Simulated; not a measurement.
The numbers below are computed, except where a source is named.
Cn, configuration [Rn] 5f14 6d10 7s2 (a chosen configuration; the ground configuration is not known).

Code: a radial shooting solver on a logarithmic mesh with Libxc functionals. Model: scalar-relativistic Kohn-Sham, PBE, spin-polarised, spherical densities, finite nucleus; Fermi nuclear charge, rms radius 6.07 fm (estimated from 0.836 A^(1/3) + 0.57 fm); hard spherical wall at 4 bohr.

Energy parts (eV):
part                       energy
total                 -1276450.98
kinetic                1689104.77
electron-nucleus      -3402546.39
Hartree                 455577.06
exchange-correlation    -18586.42

Orbitals (lengths in bohr, moments of r in powers of bohr; <r^-3> diverges for s and p1/2; r(90%) holds 90 % of the orbital's charge):
orbital  occ.  eigenvalue (eV)  r(90%)  <r^-3>
1s          2        -192141.1  0.0187       -
2s          2        -39103.51  0.0653       -
2p          6        -29382.03  0.0684  116100
3s          2        -10468.79   0.159       -
3p          6        -7875.329   0.176   30560
3d         10        -6298.941   0.167    2681
4s          2        -2979.318   0.328       -
4p          6        -2140.238   0.371    8871
4d         10        -1540.511   0.392   733.9
4f         14        -983.6857   0.384   172.2
5s          2        -763.3413   0.637       -
5p          6        -484.4325   0.742    2530
5d         10        -266.3996   0.852   184.7
5f         14         -67.1416    1.07   31.35
6s          2        -130.3047    1.31       -
6p          6         -56.1121    1.67   494.8
6d         10          -3.4974    2.50   19.78
6f          0          26.7332    3.23   1.340
7s          2          -4.1043    2.95       -
7p          0          10.8987    3.22   99.35
7d          0          30.8948    3.38   14.05

The highest occupied level is 6d at -3.497 eV. The electron density at the nucleus is 4.054e+07 e/bohr^3 (large components only). Summed over all electrons, <r^2> = 70.14 bohr^2, which gives a Langevin (diamagnetic) susceptibility term of -55.6 x 10^-6 cm^3/mol. The pressure on the wall is 92.7 GPa.

Cost: the calculation behind this took 0.35 s (wall time) on one thread (processor not recorded).
